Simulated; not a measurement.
The curium ion Cm34+, configuration [Kr] 4d10 4f14 5s2. All-electron calculation, Dirac Kohn-Sham, BLYP, spin-unpolarised, spherical densities, finite nucleus; Fermi nuclear charge, rms radius 5.8153 fm. Program: a radial shooting solver on a logarithmic mesh with Libxc functionals.

Unscreened Slater integrals over Kohn-Sham orbitals (hartree). Large and small components are both included.

integral,value
"F0(5s1/2,5s1/2)",1.5881
"F0(5s1/2,4f7/2)",1.8978
"G3(5s1/2,4f7/2)",0.22224
"F0(5s1/2,4f5/2)",1.9036
"G3(5s1/2,4f5/2)",0.21722
"F0(5s1/2,4d5/2)",1.8821
"G2(5s1/2,4d5/2)",0.23612
"F0(4f7/2,4f7/2)",2.8562
"F2(4f7/2,4f7/2)",1.4982
"F4(4f7/2,4f7/2)",0.97372
"F6(4f7/2,4f7/2)",0.71107
"F0(4f7/2,4f5/2)",2.8772
"F2(4f7/2,4f5/2)",1.5063
"F4(4f7/2,4f5/2)",0.97834
"G2(4f7/2,4f5/2)",1.4900
"G4(4f7/2,4f5/2)",0.96821
"G6(4f7/2,4f5/2)",0.70700
"F0(4f7/2,4d5/2)",2.7552
"F2(4f7/2,4d5/2)",1.3721
"F4(4f7/2,4d5/2)",0.88999
"G1(4f7/2,4d5/2)",1.4552
"G3(4f7/2,4d5/2)",0.98507
"G5(4f7/2,4d5/2)",0.71792
"F0(4f5/2,4f5/2)",2.8988
"F2(4f5/2,4f5/2)",1.5152
"F4(4f5/2,4f5/2)",0.98361
"F0(4f5/2,4d5/2)",2.7734
"F2(4f5/2,4d5/2)",1.3731
"F4(4f5/2,4d5/2)",0.88807
"G1(4f5/2,4d5/2)",1.4394
"G3(4f5/2,4d5/2)",0.97509
"G5(4f5/2,4d5/2)",0.71079
"F0(4d5/2,4d5/2)",2.7049
"F2(4d5/2,4d5/2)",1.3783
"F4(4d5/2,4d5/2)",0.93303

The calculation behind this took 0.16 s of wall time on one thread (processor not recorded).
